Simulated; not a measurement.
Other settings, tried on ReO3(vinyl) (C2H3O3Re).

```yaml
crystal:
  periodic: [false, false, false]
  atoms:
    - {symbol: Re, position_ang: [0.504283, 1.066706, 0.752551]}
    - {symbol: O, position_ang: [0.970299, 0.642335, 2.344296]}
    - {symbol: O, position_ang: [1.838392, 1.231847, -0.305766]}
    - {symbol: O, position_ang: [-0.519047, 2.439307, 0.743549]}
    - {symbol: C, position_ang: [-0.614543, -0.495243, 0.038019]}
    - {symbol: C, position_ang: [-0.306323, -1.176526, -1.079316]}
    - {symbol: H, position_ang: [-1.510242, -0.763141, 0.619209]}
    - {symbol: H, position_ang: [0.575172, -0.941470, -1.685416]}
    - {symbol: H, position_ang: [-0.937992, -2.003815, -1.427137]}
basis:
  gaussian: {orbitals: def2-SVPD}
hamiltonian: {xc: {name: r2SCAN}}
scf: {omitted_lower_state_checks: [starts]}
output: {forces: true}
```

```sh
$ dft run in.yaml --threads 4 --pin off --events-out ev --progress --plain --max-ram 8704MiB
```

Output, abridged:

```
Functional definition: r2SCAN
1397 factors; their error is unknown
mean field evaluation 1: about -10360.0215 eV, gradient 1.2e2 eV
mean field evaluation 2: about -10153.5780 eV, gradient 3.2e2 eV
mean field evaluation 4: about -10385.5908 eV, gradient 3.1e1 eV
mean field evaluation 8: about -10387.7910 eV, gradient 1.1e0 eV
mean field evaluation 16: about -10387.7150 eV, gradient 5.4e-3 eV
mean field -10387.71502959 eV, -381.7414862912 hartree, gradient 6.8e-6 eV, S^2 0.000000; 0 other end points of the search recorded, 0 dependent functions left out
reference -10387.71504696 eV, -381.7414869295 hartree; 27, 27 occupied and 141, 141 virtual orbitals, 1397 factors
Total energy: -10387.71504696 eV, -381.7414869295 hartree
Atom 0 at     0.504283     1.066706     0.752551 Å, force    -0.063762    -0.101434    -0.060079 eV/Å
Atom 1 at     0.970299     0.642335     2.344296 Å, force     0.047825    -0.019253     0.129355 eV/Å
Atom 2 at     1.838392     1.231847    -0.305766 Å, force     0.107571     0.027586    -0.072215 eV/Å
Atom 3 at    -0.519047     2.439307     0.743549 Å, force    -0.067693     0.121488     0.010089 eV/Å
Atom 4 at    -0.614543    -0.495243     0.038019 Å, force    -0.093863    -0.083835    -0.008767 eV/Å
Atom 5 at    -0.306323    -1.176526    -1.079316 Å, force     0.038298    -0.017445    -0.056170 eV/Å
Atom 6 at    -1.510242    -0.763141     0.619209 Å, force     0.059089     0.028171    -0.029742 eV/Å
Atom 7 at     0.575172    -0.941470    -1.685416 Å, force    -0.067222    -0.013316     0.057177 eV/Å
Atom 8 at    -0.937992    -2.003815    -1.427137 Å, force     0.039758     0.058037     0.030353 eV/Å
Dipole moment:    -0.362638    -0.625079    -0.371686 e Å
Checks for a lower state left out: starts
```

Hardware: 4 threads of Intel Xeon 6975P-C on a shared host. Wall time 2.1 s.

In the def2 sets Re takes a core potential; there is no spin–orbit coupling.
